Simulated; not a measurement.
Ra55+, 33 electrons, occupied as [Ar] 3d10 4s2 4p3 (the NIST ground configuration).

All-electron calculation, scalar-relativistic Kohn-Sham, exchange-only LDA, spin-polarised, spherical densities, point nucleus; open shells are filled with parallel spins first (spin-orbit coupling, left out, can overturn this in heavy ions). Program: a radial shooting solver on a logarithmic mesh with Libxc functionals.

Energy parts (eV):
| part | energy |
|---|---|
| total | -614388.01 |
| kinetic | 720269.57 |
| electron-nucleus | -1434505.47 |
| Hartree | 107898.75 |
| exchange | -8050.86 |

Orbitals (lengths in bohr, moments of r in powers of bohr; r(max) is where P^2 peaks):
orbital  occ.  eigenvalue (eV)    r(max)      <r^2>
1s up       1        -107285.1  0.008778  0.0002960
1s down     1        -107280.6  0.008778  0.0002960
2s up       1        -22229.22   0.05161   0.004437
2s down     1        -22226.43   0.05162   0.004437
2p up       3        -19219.23   0.04360   0.003881
2p down     3        -19215.51   0.04361   0.003881
3s up       1        -7690.085    0.1447    0.02763
3s down     1        -7685.843    0.1447    0.02760
3p up       3        -6837.276    0.1460    0.02885
3p down     3        -6832.554    0.1460    0.02882
3d up       5        -6079.959    0.1185    0.02360
3d down     5        -6075.706    0.1185    0.02357
4s up       1        -3732.725    0.3052     0.1069
4s down     1        -3714.287    0.3048     0.1068
4p up       3        -3412.178    0.3176     0.1157
4p down     0        -3393.578    0.3172     0.1157

The highest occupied level is 4p up at -3412.2 eV. Summed over all electrons, <r^2> = 1.058 bohr^2, which gives a Langevin (diamagnetic) susceptibility term of -0.838 x 10^-6 cm^3/mol. Spin moment in Bohr magnetons: 3. The density falls to 0.001 e/bohr^3 at r = 0.81 bohr.

Timing: the calculation behind this took 0.17 s on one thread (processor not recorded).
